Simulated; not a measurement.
Consider the substitution at a C–N bond: `NC(F)(F)O[SiH3]` + H–F → `FC(F)(F)O[SiH3]` + NH₃.

Program: an electronic-structure code. Geometries: PBE0-D4/def2-TZVP. ΔE: electronic, gas phase. CCSD(T)/CBS adds triple-zeta CCSD(T) − MP2 to the extrapolated MP2 energy (def2 sets, frozen cores). This one scheme is used for every species. DFT in def2-TZVPP. B3LYP here is the variant with VWN-RPA as its local correlation; programs differ in this. Each species was taken in one conformer, which may not be the lowest.

| level | ΔE (kJ/mol) | difference from CCSD(T)/CBS |
| --- | --- | --- |
| B3LYP-D4 | 3.7 | -6.0 |
| PBE | 0.7 | -9.0 |
| PBE0 | 1.2 | -8.5 |
| B3LYP | -1.7 | -11.4 |
| MP2/def2-TZVPP | 10.8 | 1.1 |
| SCS-MP2/def2-TZVPP | 6.3 | -3.4 |
| HF/def2-QZVPP | -11.2 | -20.9 |
| SCS-MP2/def2-QZVPP | 8.7 | -1.0 |
| MP2/CBS(def2) | 15.1 | 5.4 |
| CCSD/CBS(def2) | 8.1 | -1.6 |
| CCSD(T)/CBS | 9.7 | 0 |

Largest T1 diagnostic among the species: 0.012.

In def2-TZVPP, CCSD(T) changes the Hartree–Fock value by +16.0 kJ/mol (the triples alone add +1.6 kJ/mol) and MP2 changes it by +21.4 kJ/mol. The D4 term adds +5.4 kJ/mol with B3LYP and +3.0 kJ/mol with PBE0; it sums over pairs of atoms, weighted by their polarisabilities, and B3LYP, whose exchange is more repulsive, gets the larger term.

CCSD(T)/CBS has its own doubt, a few kJ/mol and more with outer-core shells, so smaller differences from it don't rank the levels.

Wall-clock times of runs on species here (2 to 11 atoms): PBE0-D4/def2-TZVPP single point (4 runs), 0.15 to 3.1 s each; CCSD(T)/def2-TZVPP single point (4 runs), 0.25 s to 3.4 min each. They ran on 2 to 4 threads of various AMD EPYC and Arm Neoverse processors (where recorded). Some hosts were shared with other jobs. The program was a development build.
